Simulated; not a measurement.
HfCp(SMe)3 (C8H14HfS3). Charge 0, multiplicity 1. Geometry r2SCAN-D4/def2-SVP, basis def2-TZVP.

```json
{"run": "A", "HOMO (eV)": "-6.39", "LUMO (eV)": "-1.62"}
{"run": "B", "HOMO (eV)": "-7.57", "LUMO (eV)": "-0.51"}
{"run": "C", "HOMO (eV)": "-5.53", "LUMO (eV)": "-2.21"}
{"run": "D", "HOMO (eV)": "-6.61", "LUMO (eV)": "-1.45"}
{"run": "E", "HOMO (eV)": "-5.47", "LUMO (eV)": "-2.12"}
{"run": "F", "HOMO (eV)": "-5.76", "LUMO (eV)": "-2.09"}
```

In the def2 sets Hf takes a core potential; there is no spin–orbit coupling. B3LYP takes the VWN-RPA correlation. Single mean-field runs in def2-TZVP are fitted with def2-universal-jkfit.

Task: The runs used B3LYP, BHLYP, PBE, PBE0, r2SCAN, revPBE. Estimate which is which.

Result: A B3LYP (20 % exact exchange); B BHLYP (50 % exact exchange); C PBE (0 % exact exchange); D PBE0 (25 % exact exchange); E revPBE (0 % exact exchange); F r2SCAN (0 % exact exchange). Exact exchange lowers occupied and raises empty levels; among semilocal functionals meta-GGAs tend to open the gap a little, and such runs are hard to tell apart. The gap grows from 3.32 eV (PBE) to 7.06 eV (BHLYP).

Run times: 6 timed runs behind this (inputs of 26 atoms) needed 3.5 to 6 s of wall time each (median 3.9 s), on one NVIDIA H100 GPU, with 2 threads of AMD EPYC 7R13. Of these: r2SCAN-D4/def2-TZVP single point, 6 s. The hosts and some GPUs were shared with other jobs. The program was a development build.
